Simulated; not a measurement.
Energy profile

The step: BHF₂ ([F][BH][F]) + CH₄O ([CH3][OH]) → CH₃BF₂O ([CH3][O][B]([F])[F]) + H₂; bonds formed: H2–H5; dative contacts that become bonds: B1–O6; bonds broken: B1–H2, H5–O6 (atoms numbered as in the saddle structure below).

B1  (-0.709, 0.054, -0.989)
H2  (0.360, -0.160, -1.864)
F3  (-1.537, 0.941, -1.549)
F4  (-1.211, -1.141, -0.631)
H5  (0.727, 0.267, -0.984)
O6  (0.208, 0.687, 0.058)
C7  (0.487, -0.032, 1.257)
H8  (-0.389, -0.002, 1.905)
H9  (1.325, 0.461, 1.750)
H10  (0.738, -1.075, 1.048)
(Å)

Electronic energies by CCSD(T) at an estimated basis limit (MP2 extrapolated from triple and quadruple zeta, plus CCSD(T) − MP2 in triple zeta), on PBE0-D4/def2-TZVP structures; CH₅BF₂O, closed shell; no counterpoise correction. Computed with an electronic-structure code (basis: def2-TZVPP and def2-QZVPP); correlated methods freeze the cores. Extrapolation: Hartree–Fock as exp(−7.88 √X), correlation as X^−2.97.

Give the profile in eV, counted from the separated reactants. (Judge from chemistry; the value comes from the calculation.)

By the calculation:
| point | eV |
| --- | --- |
| separated: BHF₂ (linked as [F][BH][F]; B1, H2, F3, F4; singlet) + CH₄O (linked as [CH3][OH]; H5, O6, C7, H8, H9, H10; singlet) | 0.000 |
| start structure | -0.453 |
| saddle | 0.897 |
| end structure | -1.170 |
| separated: CH₃BF₂O (linked as [CH3][O][B]([F])[F]; B1, F3, F4, O6, C7, H8, H9, H10; singlet) + H₂ (H2, H5; singlet) | -1.133 |

No T1 diagnostic of these runs exceeds 0.014.

The step is the kind of ligand exchange by which a precursor binds to a hydroxyl group, or is hydrolysed, in atomic layer deposition of oxides.

For scale, one of the runs: CCSD(T)/def2-TZVPP, 225 basis functions, launched by `dft run in.yaml --threads 4 --pin off --events-out ev --progress --plain --max-ram 9574MiB`. The run took 2.5 min on 4 CPU threads of an Intel Xeon (shared host), with 4.1 GiB of host memory at its peak.
